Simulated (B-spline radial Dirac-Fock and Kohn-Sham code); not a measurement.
Magnetic form factor of the 5f shell of Fm¹⁴⁺

System: fermium as Fm¹⁴⁺ in the configuration [Xe] 4f14 5d10 5f5 6s2 6p1.

Level of theory: configuration-average Dirac-Fock orbitals; a radial B-spline solver. ⟨j_K⟩ is the integral of the 5f radial density with the spherical Bessel function j_K(4πsr), s = sin θ/λ.

| s (Å⁻¹) | ⟨j0⟩ | ⟨j2⟩ | ⟨j4⟩ | ⟨j6⟩ |
| --- | --- | --- | --- | --- |
| 0 | 1.0000 | 0.0000 | 0.0000 | 0.0000 |
| 0.07 | 0.9701 | 0.0119 | 0.0001 | 0.0000 |
| 0.09 | 0.9509 | 0.0194 | 0.0001 | 0.0000 |
| 0.1 | 0.9398 | 0.0238 | 0.0002 | 0.0000 |
| 0.12 | 0.9143 | 0.0337 | 0.0004 | 0.0000 |
| 0.15 | 0.8691 | 0.0509 | 0.0010 | 0.0000 |
| 0.17 | 0.8349 | 0.0637 | 0.0017 | 0.0000 |
| 0.21 | 0.7583 | 0.0915 | 0.0037 | 0.0001 |
| 0.25 | 0.6741 | 0.1205 | 0.0070 | 0.0002 |
| 0.29 | 0.5859 | 0.1489 | 0.0117 | 0.0006 |
| 0.35 | 0.4535 | 0.1866 | 0.0218 | 0.0015 |
| 0.42 | 0.3107 | 0.2182 | 0.0376 | 0.0038 |
| 0.5 | 0.1757 | 0.2341 | 0.0594 | 0.0084 |
| 0.59 | 0.0678 | 0.2266 | 0.0845 | 0.0167 |
| 0.7 | -0.0044 | 0.1906 | 0.1094 | 0.0306 |
| 0.83 | -0.0280 | 0.1312 | 0.1236 | 0.0493 |
| 0.99 | -0.0116 | 0.0636 | 0.1174 | 0.0687 |
| 1.18 | 0.0192 | 0.0136 | 0.0884 | 0.0789 |
| 1.41 | 0.0382 | -0.0060 | 0.0477 | 0.0722 |

Radial moments of the shell: ⟨r²⟩ = 0.8409, ⟨r⁴⟩ = 1.084, ⟨r⁶⟩ = 1.981 in powers of bohr.

Values without a named source are computed, but for edge energies of neutral atoms, which are taken from tables.
